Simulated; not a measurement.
**Two structures, one formula**

The two ends of one reaction step of C₂H₁₃NO₄SiTi, closed shell (PBE0-D4/def2-TZVP).

A:

```json
{"atom": "Si1", "x (Å)": "-1.8624", "y (Å)": "0.9704", "z (Å)": "0.7364"}
{"atom": "N2", "x (Å)": "-0.2561", "y (Å)": "-1.2962", "z (Å)": "0.2021"}
{"atom": "C3", "x (Å)": "-0.8071", "y (Å)": "-2.3650", "z (Å)": "1.0006"}
{"atom": "C4", "x (Å)": "-0.2748", "y (Å)": "-1.5817", "z (Å)": "-1.2141"}
{"atom": "H5", "x (Å)": "0.6845", "y (Å)": "-1.0692", "z (Å)": "0.5031"}
{"atom": "O6", "x (Å)": "-0.5013", "y (Å)": "1.7056", "z (Å)": "0.1743"}
{"atom": "Ti7", "x (Å)": "1.2173", "y (Å)": "1.8973", "z (Å)": "-0.2522"}
{"atom": "O8", "x (Å)": "2.1923", "y (Å)": "0.5662", "z (Å)": "0.5053"}
{"atom": "O9", "x (Å)": "1.3890", "y (Å)": "1.8017", "z (Å)": "-2.0424"}
{"atom": "O10", "x (Å)": "1.8513", "y (Å)": "3.4667", "z (Å)": "0.3488"}
{"atom": "H11", "x (Å)": "-2.5342", "y (Å)": "0.1152", "z (Å)": "-0.2736"}
{"atom": "H12", "x (Å)": "-1.6521", "y (Å)": "0.2662", "z (Å)": "2.0258"}
{"atom": "H13", "x (Å)": "-2.8038", "y (Å)": "2.0957", "z (Å)": "1.0208"}
{"atom": "H14", "x (Å)": "-0.7072", "y (Å)": "-2.1258", "z (Å)": "2.0607"}
{"atom": "H15", "x (Å)": "-1.8750", "y (Å)": "-2.4698", "z (Å)": "0.7838"}
{"atom": "H16", "x (Å)": "-0.3324", "y (Å)": "-3.3419", "z (Å)": "0.8162"}
{"atom": "H17", "x (Å)": "0.1887", "y (Å)": "-0.7627", "z (Å)": "-1.7682"}
{"atom": "H18", "x (Å)": "-1.3113", "y (Å)": "-1.6620", "z (Å)": "-1.5551"}
{"atom": "H19", "x (Å)": "0.2393", "y (Å)": "-2.5189", "z (Å)": "-1.4807"}
{"atom": "H20", "x (Å)": "2.9523", "y (Å)": "0.6672", "z (Å)": "1.0806"}
{"atom": "H21", "x (Å)": "2.0508", "y (Å)": "1.3757", "z (Å)": "-2.5878"}
{"atom": "H22", "x (Å)": "2.1524", "y (Å)": "4.2652", "z (Å)": "-0.0844"}
```

B:

```tsv
atom	x (Å)	y (Å)	z (Å)
Si1	-0.8746	-0.0390	0.2563
N2	-1.2494	-1.6941	0.1136
C3	-1.0778	-2.6423	1.1869
C4	-1.5271	-2.3027	-1.1654
H5	1.4279	-0.0425	0.2236
O6	0.6875	0.3299	-0.2764
Ti7	1.4098	2.4649	-0.1992
O8	2.7032	1.4730	0.6813
O9	1.2774	2.4574	-2.0019
O10	1.7652	4.1536	0.2485
H11	-1.7218	0.7335	-0.6706
H12	-0.9894	0.2913	1.6927
H13	-0.1259	2.5412	0.5581
H14	-0.9091	-2.1227	2.1322
H15	-1.9734	-3.2657	1.3024
H16	-0.2274	-3.3167	1.0127
H17	-1.7048	-1.5367	-1.9235
H18	-2.4236	-2.9328	-1.1097
H19	-0.6978	-2.9343	-1.5129
H20	3.4449	1.8952	1.1179
H21	1.2915	1.6563	-2.5296
H22	1.4950	4.8332	0.8629
```

Program: an electronic-structure code. Basis: def2-TZVPP. Cores are frozen in the correlated methods. B3LYP uses VWN-RPA correlation.

Which structure is lower at CCSD(T), and by how much? (Judge from chemistry; the value comes from the calculation.)

Computed: A, by 0.906 eV (electronic energy, against the other). By their contacts, A is a complex of TiSiH₆O₄ ([OH][Ti]([OH])([OH])[O][SiH3]) + C₂H₇N (CNC) and B is C₂H₁₃NO₄SiTi ([CH3][N]([CH3])[SiH2][OH][TiH]([OH])([OH])[OH]).

All methods give the same order:

```csv
method,E(B) − E(A) (eV)
SPW92,0.769
PBE-D4,0.975
BLYP-D4,1.055
r2SCAN-D4,0.955
B97M-V,0.878
PBE0-D4,0.917
B3LYP-D4,0.998
r2SCAN0-D4,0.896
BHLYP-D4,0.950
CAM-B3LYP-D4,0.929
wB97X-V,0.903
wB97M-V,0.827
B2PLYP,0.965
PBE-QIDH,0.884
RPA on PBE,0.876
HF,1.009
MP2,0.931
CCSD,0.885
CCSD(T),0.906
```

The T1 diagnostic stays at or below 0.020.

Labels in which every atom is bracketed show which atoms are joined, not bond orders.

For scale, one of the runs: CCSD(T)/def2-TZVPP, 505 basis functions, launched by `dft run in.yaml --threads 4 --pin off --events-out ev --progress --plain --max-ram 66560MiB --backend cuda --devices 0, --max-vram 37GiB`. The run took 99 s on 4 CPU threads of an AMD EPYC 7R13 and a share of one NVIDIA H100 (shared host), with 2.5 GiB of host memory at its peak.
